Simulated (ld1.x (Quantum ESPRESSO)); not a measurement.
# LDA (PZ) TM dataset for bromine (Br), fully relativistic all-electron reference.

```
Element                 : bromine
Generator               : ld1.x (Quantum ESPRESSO) 7.5
Type                    : norm-conserving Troullier–Martins (Kleinman–Bylander form)
Functional              : LDA (PZ)
Relativity              : fully relativistic
Frozen core             : [Ar]
Valence charge          : 17
Reference configuration : 3d10 4s2 4p5
Partial waves           : 4p (bound): rc 1.25 bohr; 3d (bound): rc 0.80 bohr; 4s (bound): rc 1.40 bohr
Local potential         : the s channel
Core correction         : none
```

Open shells are filled in proportion to 2j + 1 (rel_dist='average').

All-electron outer shells of the reference configuration (LDA (PZ), scalar-relativistic, ld1.x):

```
shell  level (eV)  outermost node (bohr)  outermost maximum (bohr)
   3s     -237.20                   0.23                      0.48
   3p     -173.21                   0.21                      0.48
   3d      -67.00                      –                      0.43
   4s      -20.32                   0.67                      1.41
   4p       -8.01                   0.70                      1.66
```

Question: Does this generation succeed?

Answer: No. ld1.x (Quantum ESPRESSO) 7.5 stopped with "run_pseudo: Errors in PS-KS equation": the pseudo-atom solver did not find the valence states with the expected number of nodes, which is the usual sign of a ghost state. Before that it printed "Warning: n=3, l=2 expected 0 nodes, found 1".

Timing: the calculation behind this lasted 0.52 s of wall time on one thread (processor not recorded).
